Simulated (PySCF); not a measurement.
The metal is changed in MF3. All species are isolated molecules in the gas phase. Multiplicities are imposed; where one is given, others were not computed.

The dipole moment from two functionals at the same geometries (TPSS-D3(BJ)/def2-SVP), both in PySCF: PBE-D3(BJ)/def2-TZVP and B3LYP-D3(BJ)/def2-TZVP. B3LYP has the VWN-RPA correlation part, as in Gaussian. 

```
species                            B3LYP-D3(BJ)/def2-TZVP (D)
---------------------------------  --------------------------
M = Ti, multiplicity 2 ([Ti(F)3])                        0.08
M = Fe, multiplicity 4                                   1.36
M = Fe, multiplicity 6                                   0.02
M = Zr, multiplicity 2                                   0.02
M = Pd, multiplicity 2                                   2.58
M = Hf, multiplicity 2 ([Hf(F)3])                        0.00
M = Pt, multiplicity 2 ([Pt(F)3])                        2.78
```

What does PBE-D3(BJ)/def2-TZVP give for each?


- M = Ti, multiplicity 2 ([Ti(F)3]): 0.06
- M = Fe, multiplicity 4: 1.15
- M = Fe, multiplicity 6: 0.01
- M = Zr, multiplicity 2: 0.02
- M = Pd, multiplicity 2: 2.20
- M = Hf, multiplicity 2 ([Hf(F)3]): 0.00
- M = Pt, multiplicity 2 ([Pt(F)3]): 2.49
Over these rows, drawn at random from the members with no instability flagged (it was tested for open shells, ions and some series alone), PBE minus B3LYP-D3(BJ): mean -0.13 D, from -0.38 D to 0.00 D.
